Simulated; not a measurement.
**Cost against result**

The pair of Cl⁻ (SMILES [Cl-], atom 1) and OCS (SMILES O=C=S, atoms 2–4), both closed shells, in one local arrangement (a lower one may exist), relaxed at PBE0-D4/def2-TZVPD:

```xyz
4
angstrom
Cl -0.3544 -0.3283 -3.2817
O 0.2571 0.2381 2.3785
C 0.1322 0.1225 1.2240
S -0.0349 -0.0323 -0.3208
```

Interaction energies are counterpoise-corrected; the time is that of the whole pair.

Computed with an electronic-structure code (basis: as named in each row); correlated methods freeze the cores. B3LYP uses VWN-RPA correlation. Extrapolation: Hartree–Fock as exp(−7.88 √X), correlation as X^−2.97.

Times are rough, for one single point on 2 threads of a shared host (Arm Neoverse V2).

The estimate by CCSD(T) at an estimated basis limit (MP2 extrapolated from triple and quadruple zeta, plus CCSD(T) − MP2 in triple zeta) is -0.416 eV.

| method | basis | time (s) | interaction energy (eV) | method less estimate |
| --- | --- | --- | --- | --- |
| HF | STO-3G | under 1 | 0.220 | 0.636 |
| PBE-D4 | STO-3G | under 1 | -0.148 | 0.268 |
| SPW92 | def2-SVP | under 1 | -0.724 | -0.308 |
| PBE-D4 | def2-SVP | under 1 | -0.590 | -0.174 |
| B3LYP-D4 | 6-31G | under 1 | -0.249 | 0.166 |
| PBE0-D4 | def2-SVP | under 1 | -0.513 | -0.097 |
| CCSD(T) | def2-SVP | under 1 | -0.262 | 0.154 |
| PBE-D4 | def2-TZVPPD | 2 | -0.488 | -0.073 |
| revPBE-D4 | def2-TZVPPD | 2 | -0.454 | -0.038 |
| BLYP-D4 | def2-TZVPPD | 2 | -0.449 | -0.033 |
| PBE0-D4 | def2-TZVPPD | 2 | -0.456 | -0.040 |
| B3LYP-D4 | def2-TZVPPD | 2 | -0.438 | -0.022 |
| HSE06-D4 | def2-TZVPPD | 2 | -0.459 | -0.043 |
| wB97M-V | def2-SVP | 3 | -0.426 | -0.010 |
| r2SCAN-D4 | def2-TZVPPD | 3 | -0.453 | -0.037 |
| B2PLYP | def2-TZVPPD | 4 | -0.372 | 0.044 |
| wB97X-V | def2-TZVPPD | 6 | -0.384 | 0.032 |
| B97M-V | def2-TZVPPD | 6 | -0.418 | -0.002 |
| wB97M-V | def2-TZVPPD | 7 | -0.408 | 0.008 |
| MP2 | def2-QZVPPD | 8 | -0.418 | -0.002 |
| CCSD(T) | def2-TZVPPD | 40 | -0.356 | 0.060 |

No T1 diagnostic of these runs exceeds 0.021.
